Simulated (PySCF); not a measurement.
Sb(Me)(TeH)2 (CH5SbTe2), SMILES [CH3][Sb]([TeH])[TeH].

The structure is a stationary point at B3LYP-D3(BJ)/def2-SVP. The structure was generated by enumeration; whether it is a known compound was not checked. The def2 effective core potentials stand for the cores of Sb, Te; spin–orbit coupling is left out.

Method: PBE0/def2-TZVP (PySCF).

The molecule is in vacuum.

Task: Estimate the frontier levels, gap, dipole moment and polarisability. (The exact figures need the calculation; the answer reports its results.)

Result: 
```yaml
highest_occupied_level: -6.17 eV
lowest_empty_level: -1.95 eV
orbital_gap: 4.23 eV
dipole_moment: 1.45 D
quadrupole, principal values (traceless, Buckingham form, about the centre of nuclear charge): -5.91, -1.33, 7.25 D·Å
mean_static_polarisability: 145.3 bohr³ (21.54 Å³)
polarisability_principal_values: 112.9, 129.3, 193.8 bohr³
```
